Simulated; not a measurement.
The numbers below are computed, except where a source is named.
Species: the gold ion Au4+. Configuration: [Xe] 4f14 5d7.

Code: a radial shooting solver on a logarithmic mesh with Libxc functionals. Model: Dirac Kohn-Sham, PBE, spin-unpolarised, spherical densities, point nucleus; open shells are shared between the two j in proportion to 2j + 1.

Energy parts (eV):
part                       energy
total                  -518212.88
kinetic                 595616.36
electron-nucleus      -1301646.44
Hartree                 197714.87
exchange-correlation     -9897.67

Orbitals (lengths in bohr, moments of r in powers of bohr; <r^-3> diverges for s and p1/2):
orbital,occ.,eigenvalue (eV),<1/r>,<r^-3>,<r>,small-component weight
1s1/2,2,-80709.66,95.84,-,0.01686,9.01e-02
2s1/2,2,-14272.34,23.55,-,0.07044,2.06e-02
2p1/2,2,-13686.22,23.49,-,0.05798,2.07e-02
2p3/2,4,-11850.30,19.14,20510,0.06653,1.84e-02
3s1/2,2,-3408.714,8.641,-,0.1833,6.89e-03
3p1/2,2,-3145.708,8.550,-,0.1736,6.83e-03
3p3/2,4,-2740.551,7.416,4768,0.1893,6.17e-03
3d3/2,4,-2304.918,7.314,832.6,0.1648,6.05e-03
3d5/2,6,-2217.858,7.055,690.6,0.1696,5.87e-03
4s1/2,2,-781.2216,3.655,-,0.4068,2.33e-03
4p1/2,2,-669.1152,3.544,-,0.4094,2.24e-03
4p3/2,4,-571.9494,3.151,1147,0.4434,1.98e-03
4d3/2,4,-388.8041,2.948,179.5,0.4518,1.78e-03
4d5/2,6,-370.7096,2.857,145.6,0.4630,1.72e-03
5s1/2,2,-160.1974,1.487,-,0.9218,5.93e-04
4f5/2,6,-135.8398,2.483,30.32,0.4944,1.34e-03
4f7/2,8,-132.0217,2.447,28.80,0.5013,1.32e-03
5p1/2,2,-123.5373,1.365,-,0.9914,5.12e-04
5p3/2,4,-106.5304,1.226,198.2,1.081,4.37e-04
5d3/2,2.8,-56.1393,0.9552,20.27,1.361,2.75e-04
5d5/2,4.2,-54.1417,0.9257,16.16,1.400,2.61e-04

The highest occupied level is 5d5/2 at -54.142 eV. For comparison, the ionisation energy in NIST's Atomic Spectra Database is 60 eV (theoretical). In exact Kohn-Sham theory the highest level is minus the ionisation energy, but local and semilocal functionals leave it too shallow, through self-interaction and a potential that decays too fast; potentials with the right tail come closer.

Beside tabulated values, note that spin-unpolarised runs miss the spin-polarisation part of the exchange energy of open shells.

Cost: the calculation behind this took 0.24 s (wall time) on one thread (processor not recorded).
